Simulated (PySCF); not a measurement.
BF₃H₃N, neutral, multiplicity 1. Atoms are numbered in the order given.

```xyz
8

B      0.0000     0.0000     0.2141
F      1.1486     0.6631     0.5412
F      0.0000    -1.3263     0.5412
F     -1.1486     0.6631     0.5412
N      0.0000     0.0000    -1.4624
H     -0.8293    -0.4788    -1.8154
H      0.8293    -0.4788    -1.8154
H      0.0000     0.9576    -1.8154
```
Charge 0, spin multiplicity 1.

Geometry optimised at PBE0-D3(BJ)/def2-SVP. The isomer is the one that the SMILES or the coordinates give; other isomers of the formula were not compared.

These are PySCF with TDA-ωB97X/def2-SVPD values and carry that method's errors.

Vertical excitations; the highest root listed may be one member of a degenerate set. Isolated molecule, no solvent. State labels are in the subgroup Cs.

Computed excitation energies, oscillator strengths and character:
```json
[
 {"state": "S1", "symmetry": "A'", "energy (eV)": "9.67", "λ (nm)": "128", "f": "0.109", "main pairs": "HOMO−1→LUMO 94 %"},
 {"state": "S2", "symmetry": "A\"", "energy (eV)": "10.06", "λ (nm)": "123", "f": "0.000", "main pairs": "HOMO→LUMO 90 %"},
 {"state": "S3", "symmetry": "A'", "energy (eV)": "10.61", "λ (nm)": "117", "f": "0.014", "main pairs": "HOMO−3→LUMO (degenerate set)"},
 {"state": "S4", "symmetry": "A\"", "energy (eV)": "10.61", "λ (nm)": "117", "f": "0.014", "main pairs": "HOMO−2→LUMO (degenerate set)"},
 {"state": "S5", "symmetry": "A\"", "energy (eV)": "11.23", "λ (nm)": "110", "f": "0.021", "main pairs": "HOMO−4→LUMO (degenerate set)"},
 {"state": "S6", "symmetry": "A'", "energy (eV)": "11.23", "λ (nm)": "110", "f": "0.021", "main pairs": "HOMO−5→LUMO (degenerate set)"},
 {"state": "S7", "symmetry": "A'", "energy (eV)": "11.66", "λ (nm)": "106", "f": "0.043", "main pairs": "HOMO−1→LUMO+2 (degenerate set)"},
 {"state": "S8", "symmetry": "A\"", "energy (eV)": "11.66", "λ (nm)": "106", "f": "0.043", "main pairs": "HOMO−1→LUMO+3 (degenerate set)"},
 {"state": "S9", "symmetry": "A\"", "energy (eV)": "11.90", "λ (nm)": "104", "f": "0.000", "main pairs": "HOMO→LUMO+1 85 %"},
 {"state": "S10", "symmetry": "A'", "energy (eV)": "11.96", "λ (nm)": "104", "f": "0.002", "main pairs": "HOMO−1→LUMO+1 76 %"},
 {"state": "T1", "symmetry": "A'", "energy (eV)": "9.38", "λ (nm)": "132", "f": "0", "main pairs": "HOMO−1→LUMO 92 %"},
 {"state": "T2", "symmetry": "A\"", "energy (eV)": "10.02", "λ (nm)": "124", "f": "0", "main pairs": "HOMO→LUMO 89 %"},
 {"state": "T3", "symmetry": "A'", "energy (eV)": "10.56", "λ (nm)": "117", "f": "0", "main pairs": "HOMO−3→LUMO (degenerate set)"},
 {"state": "T4", "symmetry": "A\"", "energy (eV)": "10.56", "λ (nm)": "117", "f": "0", "main pairs": "HOMO−2→LUMO (degenerate set)"}
]
```
Triplets are in the Tamm–Dancoff approximation.
